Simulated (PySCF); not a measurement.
## CH10ClGeNSi2

The system: CH10ClGeNSi2, a small molecule; neutral, singlet. The structure, one conformer, was relaxed in the gas phase by PBE0-D3(BJ)/def2-SVP. No frequency run checks that it is a minimum.

SMILES: [CH3][GeH]([Cl])[N]([SiH3])[SiH3]

Coordinates in Å:
```
Ge1     1.712   -0.456    0.651
C2      0.997   -0.224    2.434
N3      0.404   -0.162   -0.609
Si4     0.846   -0.111   -2.309
Si5    -1.289   -0.195   -0.153
Cl6     2.361   -2.527    0.464
H7      2.941    0.398    0.316
H8      0.625    0.803    2.565
H9      1.790   -0.416    3.170
H10     0.177   -0.934    2.611
H11     2.326    0.069   -2.389
H12     0.465   -1.361   -3.034
H13     0.166    1.039   -2.980
H14    -1.645   -1.453    0.573
H15    -2.093   -0.109   -1.409
H16    -1.642    0.957    0.733
```

Shieldings: GIAO PBE0/pcSseg-1. Shifts are against computed references at the same level: C TMS (σ 184.4 ppm), H TMS (σ 31.27 ppm), Si TMS (σ 352.0 ppm). Core levels by delta-SCF with SCAN, pcX-2 on the ionised atom and pcseg-1 elsewhere, spin-free X2C (2p3/2 is the spin-free 2p value less a third of a first-order spin-orbit splitting); from the vacuum level, for chosen atoms.

Give the shieldings and core levels atom by atom.


```csv
atoms,bonded to,σ (ppm),δ (ppm),core level (eV)
Ge1,1 C + 1 Cl + 1 N + 1 H,1250.6,-,-
C2,1 Ge + 3 H,180.8,3.6,1s 290.77
N3,1 Ge + 2 Si,251.2,-,1s 403.83
Si4,1 N + 3 H,393.3,-41.3,2p3/2 107.06
Si5,1 N + 3 H,401.0,-49.0,2p3/2 107.15
Cl6,1 Ge,909.1,-,2p3/2 205.13
H7,1 Ge,25.52,5.75,-
H8 H9 H10,1 C,30.40,0.87,-
H11 H12 H13,1 Si,26.53,4.74,-
H14 H15 H16,1 Si,26.54,4.72,-
```

Values are those of this one static structure, with the three H of a rotating XH3 group averaged; atoms that internal rotation interchanges would show their mean in an NMR spectrum.

By CAM-B3LYP/def2-SVPD (TDDFT singlets, Tamm-Dancoff triplets, ionisation by delta-SCF), where does absorption start, and what does vertical ionisation take?

The lowest singlet lies at 6.46 eV (f 0.006), the strongest of the first 6 at 6.94 eV (f 0.054), the lowest triplet at 6.04 eV; vertical ionisation takes 9.49 eV.

Shieldings and excitations lack spin-orbit coupling, which matters at and next to atoms heavier than Zn.

Run times: 3 timed runs behind this (inputs of 16 atoms) took 43 s to 3.8 min of wall time each, on one thread of Arm Neoverse V1. Of these: PBE0/pcSseg-1 NMR shielding, 43 s; TDDFT CAM-B3LYP/def2-SVPD, 3.8 min. Each time covers all that its run computed. The hosts were shared with other jobs, which can slow a run.
